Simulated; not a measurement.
Reactions of `CCI`.

Program: an electronic-structure code. Geometries: PBE0-D4/def2-TZVP. ΔE: electronic, gas phase. CCSD(T)/CBS adds triple-zeta CCSD(T) − MP2 to the extrapolated MP2 energy (def2 sets, frozen cores). This one scheme is used for every species, atoms too. Functionals use def2-TZVPP. No spin–orbit coupling; open shells (•) take unrestricted orbitals. Spin–orbit coupling would lower the free atoms: a little for C; strongly for I. Elements past krypton have def2 core potentials. Bonds to Ge, I, Se are less sure, by a few kJ/mol each and by 10 to 20 or more in all where they break to atoms, as the def2 sets lack core-valence functions. Scalar relativity is left out up to krypton. Each species was taken in one conformer, which may not be the lowest.

```
                                                  reaction  ωB97X-V (kJ/mol)  MP2/CBS(def2) (kJ/mol)
                              `CCI` → `[CH3]`• + `[CH2]I`•               405                     432
                      `CCI` + `OC(O)F` → `CCC(O)(O)F` + HI               -31                     -15
                              `CCI` + `OBF` → `CCOBF` + HI                33                      57
    `CCI` + `[CH3][GeH2][SeH]` → `[CH3][GeH2][Se]C` + `CI`                12                      11
`CCI` + `[NH2][Al]([F])[SH]` → `C[S][Al]([NH2])[F]` + `CI`                24                      28
                                  `CCI` → 2 C• + 5 H• + I•              2794                    2835
                           `CCI` + `O=CO` → `O=COCI` + CH₄                41                      49
                          `CCI` → `CI` + `[CH2]` (triplet)               449                     455
                                   `CCI` + H₂ → `CI` + CH₄               -66                     -57
```

(1) Give the CCSD(T)/CBS values in the same order. (Best estimate.)

Largest T1 diagnostic: 0.016, for `O=CO`.

Results:

(1) The calculation gave: 407, -22, 46, 12, 27, 2809, 45, 441, -62 kJ/mol.

Wall-clock times of runs on species here (2 to 13 atoms): PBE0-D4/def2-TZVPP single point (18 runs), 0.05 to 8.5 s each on 2 to 4 threads, plus one NVIDIA H100 GPU for one of the runs; PBE0-D4/def2-TZVP vibrational analysis (16 runs), 0.15 s to 7.1 min each on 2 to 4 threads. They ran on various AMD EPYC and Arm Neoverse processors (where recorded). Some hosts and some GPUs were shared, and the program was a development build.
